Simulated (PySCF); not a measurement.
How methods differ on the ionisation energy of No⁶⁵⁺

No⁶⁵⁺ [Kr] 4d1 [4d3/2^1, M_J = 3/2] → No⁶⁶⁺ [Kr], as a difference of total energies. All numbers are calculated (PySCF 2.14, the two-component X2C-1e Hamiltonian, in an uncontracted even-tempered set (15 s from 12 bohr⁻², ratio 2.8; 14 p from 16 bohr⁻², ratio 2.8; 9 d from 16 bohr⁻², ratio 2.8; 3 f from 57 bohr⁻², ratio 3)). Correlated levels: [Ar] 3d10 frozen; the 88 highest virtual spinors dropped. "Screened" scales the spin-orbit matrix elements by Boettger's factors to mimic the two-electron term; Breit and QED terms are absent.

| method | ionisation energy (eV) |
| --- | --- |
| GHF (spin-free) | 4436.6 |
| GMP2 (spin-free) | 4436.3 |
| GHF (screened spin-orbit) | 4497.4 |
| GMP2 (screened spin-orbit) | 4497.3 |

Breit and QED terms and the two-electron picture change are absent.

The spin-free rows lack the spin-orbit shift.

For comparison: 4500 ± 30 eV (theoretical estimate listed by NIST; NIST Atomic Spectra Database, ionization energies).
